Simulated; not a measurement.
Hs15+, 93 electrons, occupied as [Rn] 5f7 (the NIST ground configuration). Method: scalar-relativistic Kohn-Sham, PBE, spin-polarised, spherical densities, finite nucleus; open shells are filled with parallel spins first (spin-orbit coupling, left out, can overturn this in heavy ions); Fermi nuclear charge, rms radius 5.97 fm (estimated from 0.836 A^(1/3) + 0.57 fm); computed with a radial shooting solver on a logarithmic mesh with Libxc functionals.

Unscreened Slater integrals over Kohn-Sham orbitals (eV). They are taken over the spin-up orbitals. Empty in this configuration: 6d.

\begin{tabular}{lr}
integral & value \\ \hline
F0(6p,6p) & 22.676 \\
F2(6p,6p) & 12.495 \\
F0(6p,5f) & 26.135 \\
F2(6p,5f) & 11.074 \\
G2(6p,5f) & 4.8498 \\
G4(6p,5f) & 4.0725 \\
F0(6p,6s) & 24.184 \\
G1(6p,6s) & 14.853 \\
F0(6p,5d) & 26.918 \\
F2(6p,5d) & 10.148 \\
G1(6p,5d) & 2.8285 \\
G3(6p,5d) & 2.8656 \\
F0(6p,6d) & 20.820 \\
F2(6p,6d) & 11.057 \\
G1(6p,6d) & 13.044 \\
G3(6p,6d) & 8.4189 \\
F0(5f,5f) & 34.617 \\
F2(5f,5f) & 17.944 \\
F4(5f,5f) & 12.113 \\
F6(5f,5f) & 9.0663 \\
F0(5f,6s) & 29.122 \\
G3(5f,6s) & 7.2454 \\
F0(5f,5d) & 36.832 \\
F2(5f,5d) & 18.987 \\
F4(5f,5d) & 12.826 \\
G1(5f,5d) & 23.575 \\
G3(5f,5d) & 14.968 \\
G5(5f,5d) & 10.856 \\
F0(5f,6d) & 23.219 \\
F2(5f,6d) & 8.5744 \\
F4(5f,6d) & 4.6846 \\
G1(5f,6d) & 2.7524 \\
G3(5f,6d) & 2.7427 \\
G5(5f,6d) & 2.3191 \\
F0(6s,6s) & 26.278 \\
F0(6s,5d) & 30.233 \\
G2(6s,5d) & 5.5053 \\
F0(6s,6d) & 21.838 \\
G2(6s,6d) & 7.3738 \\
F0(5d,5d) & 39.632 \\
F2(5d,5d) & 20.996 \\
F4(5d,5d) & 14.448 \\
F0(5d,6d) & 23.796 \\
F2(5d,6d) & 7.7305 \\
F4(5d,6d) & 3.9195 \\
G0(5d,6d) & 1.5374 \\
G2(5d,6d) & 2.0629 \\
G4(5d,6d) & 1.8368 \\
F0(6d,6d) & 19.481 \\
F2(6d,6d) & 10.655 \\
F4(6d,6d) & 7.4253 \\
\end{tabular}

Derived for the open shells (J is the average intra-shell exchange parameter used in DFT+U). 5f: F4/F2 = 0.675, F6/F2 = 0.505, J = (286 F2 + 195 F4 + 250 F6)/6435 = 1.517 eV.

Cost: the run behind this took 0.52 s of wall time on one thread (processor not recorded).
